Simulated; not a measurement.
Input (LC-wPBE/def2-TZVPD):

Input:
```yaml
crystal:
  periodic: [false, false, false]
  atoms:
    - {symbol: Si, position_ang: [0.34014473, 0.35992564, 0.86450061]}
    - {symbol: F, position_ang: [1.00502106, 1.37272807, -0.30640806]}
    - {symbol: Cl, position_ang: [-0.81218917, -1.02314775, -0.54972565]}
basis:
  gaussian:
    orbitals: def2-TZVPD
hamiltonian:
  xc: {name: LC-wPBE}
total_charge: -1
magnetization: {spin_polarized: true, initial_magnetization: 1}
output: {forces: true}
```

Output:

```
Functional definition: LC-wPBE
integrals: 0.06 GiB planned
752 factors; their error is unknown
integrals: 0.09 GiB planned
245 factors; integrals over basis functions are off by at most 2.0e-4 eV
mean field: 0.54 GiB planned
mean field evaluation 1: about -23113.3872 eV, gradient 1.4e1 eV
mean field evaluation 2: about -23113.8279 eV, gradient 1.4e1 eV
mean field evaluation 4: about -23114.3604 eV, gradient 9.3e-1 eV
mean field evaluation 8: about -23114.3815 eV, gradient 6.2e-2 eV
mean field evaluation 16: about -23114.3748 eV, gradient 1.2e-3 eV
mean field -23114.37480809 eV, -849.4376067113 hartree, gradient 3.6e-5 eV, S^2 0.767209; 0 other end points of the search recorded, 0 dependent functions left out
the calculation of the forces begins
reference -23114.37480810 eV, -849.4376067115 hartree; 21, 20 occupied and 108, 109 virtual orbitals, 752 factors
Total energy: -23114.37480810 eV, -849.4376067115 hartree
Atom 0 at     0.340145     0.359926     0.864501 Å, force    -0.121468    -0.126613    -0.326474 eV/Å
Atom 1 at     1.005021     1.372728    -0.306408 Å, force    -0.103166    -0.148178     0.098680 eV/Å
Atom 2 at    -0.812189    -1.023148    -0.549726 Å, force     0.224634     0.274791     0.227794 eV/Å
Dipole moment:    -0.014451     0.002739    -0.203508 e Å
```
